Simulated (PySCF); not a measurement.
C₂H₆BF, SMILES CB(F)C. Atoms are numbered in the order given.

```xyz
10

B      0.0000     0.0000     0.0683
F      0.0000     0.0000     1.4087
C      1.3901    -0.0093    -0.6606
H      1.6732     1.0452    -0.8471
H      1.3560    -0.4985    -1.6467
H      2.1930    -0.4539    -0.0524
C     -1.3901     0.0093    -0.6606
H     -1.3560     0.4985    -1.6467
H     -2.1930     0.4539    -0.0524
H     -1.6732    -1.0452    -0.8471
```

Coordinates come from a B3LYP-D3(BJ)/def2-SVP optimisation.

Level of theory: M06-2X/def2-TZVP in PySCF.

ESP charges are fitted to the potential on shells at 1.4 to 2.0 van der Waals radii. Atomic charges (e):

| atom | ESP fit | IAO | meta-Löwdin | Löwdin | Mulliken |
|---|---|---|---|---|---|
| B1 | 0.90 | 0.60 | 0.50 | -0.69 | 0.34 |
| F2 | -0.37 | -0.34 | -0.32 | 0.31 | -0.27 |
| C3 | -0.84 | -0.60 | -0.48 | -0.27 | -0.48 |
| H4 | 0.19 | 0.17 | 0.14 | 0.16 | 0.15 |
| H5 | 0.19 | 0.15 | 0.12 | 0.15 | 0.15 |
| H6 | 0.19 | 0.16 | 0.13 | 0.15 | 0.15 |
| C7 | -0.84 | -0.60 | -0.48 | -0.27 | -0.48 |
| H8 | 0.19 | 0.15 | 0.12 | 0.15 | 0.15 |
| H9 | 0.19 | 0.16 | 0.13 | 0.15 | 0.15 |
| H10 | 0.19 | 0.17 | 0.14 | 0.16 | 0.15 |

Computed Mayer and Wiberg (Löwdin basis) orders of the bonds:
```csv
bond,Mayer,Wiberg
B1–F2,1.15,2.03
B1–C3,1.05,1.33
C3–H4,0.93,0.84
C3–H5,0.96,0.86
C3–H6,0.96,0.87
B1–C7,1.05,1.33
C7–H8,0.96,0.86
C7–H9,0.96,0.87
C7–H10,0.93,0.84
```
